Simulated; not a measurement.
CH5AlN2, SMILES `C=[N][AlH][NH2]`. Charge 0, multiplicity 1.

| atom | x (Å) | y (Å) | z (Å) |
| --- | --- | --- | --- |
| C1 | 0.845 | 1.737 | -0.973 |
| N2 | 0.459 | 0.840 | -0.206 |
| Al3 | -0.072 | -0.401 | 0.910 |
| N4 | -0.991 | -1.778 | 0.296 |
| H5 | 0.239 | 2.630 | -1.198 |
| H6 | 1.822 | 1.705 | -1.484 |
| H7 | 0.277 | -0.272 | 2.441 |
| H8 | -1.252 | -1.932 | -0.663 |
| H9 | -1.328 | -2.529 | 0.877 |

List the harmonic frequencies (cm⁻¹, unscaled) at PBE0-D4/def2-TZVP. (Estimate.)

Computed: 75, 129, 250, 294, 334, 354, 511, 584, 635, 737, 849, 1126, 1204, 1532, 1565, 1871, 1964, 2946, 2988, 3617, 3708.

Is this a minimum?

Yes, all 21 modes are real.

Give the ideal-gas thermochemistry at 298.15 K and 1 bar (rigid rotor, harmonic oscillator; point group Cs, symmetry number 1).

Zero-point energy 163.1 kJ/mol; H(298) − E = 183.2 kJ/mol; entropy 328.3 J/(mol·K), of which translation 162.2, rotation 105.0, vibration 61.2; G(298) − E = 85.3 kJ/mol. Modes under 100 cm⁻¹ are hindered rotations or soft bends, so the harmonic entropy is rough.

Wall-clock times of runs on this molecule (9 atoms): PBE0-D4/def2-TZVP relaxation, 24 s; PBE0-D4/def2-TZVP vibrational analysis, 2 min. They ran on 2 threads of Arm Neoverse V1. The hosts were shared with other jobs. The program was a development build.
